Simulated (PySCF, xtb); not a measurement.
C3H8OSi, SMILES [SiH2]1CC(O)C1. One conformer was computed; it need not be the lowest.

Harmonic wavenumbers (cm⁻¹) from xtb 6.7.1 with GFN2-xTB at its own minimum, in rising order: 79, 290, 368, 411, 450, 452, 505, 609, 694, 723, 761, 780, 820, 904, 1006, 1028, 1066, 1158, 1178, 1201, 1226, 1290, 1343, 1458, 1465, 2257, 2274, 2851, 2998, 3006, 3015, 3022, 3554.

Problem. What does TPSSh-D3(BJ)/def2-SVP in PySCF give at its own minimum? (An estimate is asked for; the answer gives what the named calculation found.)

Solution. 132, 292, 365, 409, 447, 506, 513, 658, 708, 749, 800, 876, 883, 965, 970, 1012, 1059, 1095, 1159, 1176, 1254, 1330, 1398, 1419, 1454, 2248, 2254, 2965, 3050, 3057, 3128, 3140, 3765. Paired by order, the mean absolute difference is 45 cm⁻¹ and the zero-point energies are 63.2 and 64.7 kcal/mol.
